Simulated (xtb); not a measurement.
xtb input (GFN1-xTB):

```bash
xtb mol.xyz --gfn 1 --opt tight --chrg 0 --uhf 2
```
mol.xyz:
```
2

Sb    -0.00000000    -0.00000000    -0.59102357
Cl     0.00000000     0.00000000     1.77307070
```

End of the output:

```
         :::::::::::::::::::::::::::::::::::::::::::::::::::::
         ::                     SUMMARY                     ::
         :::::::::::::::::::::::::::::::::::::::::::::::::::::
         :: total energy              -6.716071917784 Eh    ::
         :: gradient norm              0.000036378406 Eh/a0 ::
         :: HOMO-LUMO gap              2.930274323664 eV    ::
         ::.................................................::
         :: SCC energy                -6.718627970338 Eh    ::
         :: -> electrostatic           0.007173796579 Eh    ::
         :: repulsion energy           0.003025397518 Eh    ::
         :: dispersion energy         -0.000469344964 Eh    ::
         :: halogen bond corr.         0.000000000000 Eh    ::
         :: add. restraining           0.000000000000 Eh    ::
         :: total charge              -0.000000000000 e     ::
         :::::::::::::::::::::::::::::::::::::::::::::::::::::

           -------------------------------------------------
          |                Property Printout                |
           -------------------------------------------------

    * Orbital Energies and Occupations

         #    Occupation            Energy/Eh            Energy/eV
      -------------------------------------------------------------
         1        2.0000           -0.8913395             -24.2546
         2        2.0000           -0.8272826             -22.5115
         3        2.0000           -0.4798564             -13.0576
         4        2.0000           -0.4715347             -12.8311
         5        2.0000           -0.4715347             -12.8311
         6        1.0000           -0.3277392              -8.9182
         7        1.0000           -0.3277392              -8.9182 (HOMO)
         8                         -0.2200536              -5.9880 (LUMO)
         9                         -0.1374129              -3.7392
        10                         -0.1374129              -3.7392
        11                         -0.0769225              -2.0932
        12                         -0.0769225              -2.0932
        13                         -0.0216471              -0.5890
        14                         -0.0216471              -0.5890
        15                         -0.0063050              -0.1716
        16                         -0.0063050              -0.1716
        17                          0.0034719               0.0945
        18                          0.1120991               3.0504
      -------------------------------------------------------------
                  HL-Gap            0.1076856 Eh            2.9303 eV
             Fermi-level           -0.3367666 Eh           -9.1639 eV

  Mulliken/CM5 charges         n(s)   n(p)   n(d)
     1Sb    0.19524  0.20274   1.993  2.575  0.236
     2Cl   -0.19524 -0.20274   1.943  5.250  0.002

Wiberg/Mayer (AO) data.
largest (>0.10) Wiberg bond orders for each atom

 ---------------------------------------------------------------------------
     #   Z sym  total        # sym  WBO       # sym  WBO       # sym  WBO
 ---------------------------------------------------------------------------
     1  51 Sb   1.338 --     2 Cl   1.338
     2  17 Cl   1.338 --     1 Sb   1.338
 ---------------------------------------------------------------------------

Topologies differ in total number of bonds
Writing topology from bond orders to xtbtopo.mol

 dipole moment from electron density (au)
     X       Y       Z
   0.0000   0.0000  -1.5317  total (Debye):    3.893

           -------------------------------------------------
          |                Geometry Summary                 |
           -------------------------------------------------

      molecular mass/u    :      157.2127213
   center of mass at/Å    :        0.0000000      -0.0000000      -0.0568756
  moments of inertia/u·Å² :        0.2506011E-58   0.1529777E+03   0.1529777E+03
Note: The following floating-point exceptions are signalling: IEEE_DENORMAL
normal termination of xtb
rotational constants/cm⁻¹ :        0.6726878E+60   0.1101967E+00   0.1101967E+00

optimized geometry written to: xtbopt.xyz

           -------------------------------------------------
          | TOTAL ENERGY               -6.716071917784 Eh   |
          | GRADIENT NORM               0.000036378406 Eh/α |
          | HOMO-LUMO GAP               2.930274323664 eV   |
           -------------------------------------------------

------------------------------------------------------------------------
------------------------------------------------------------------------
 total:
 SCF:
 ANC optimizer:
```
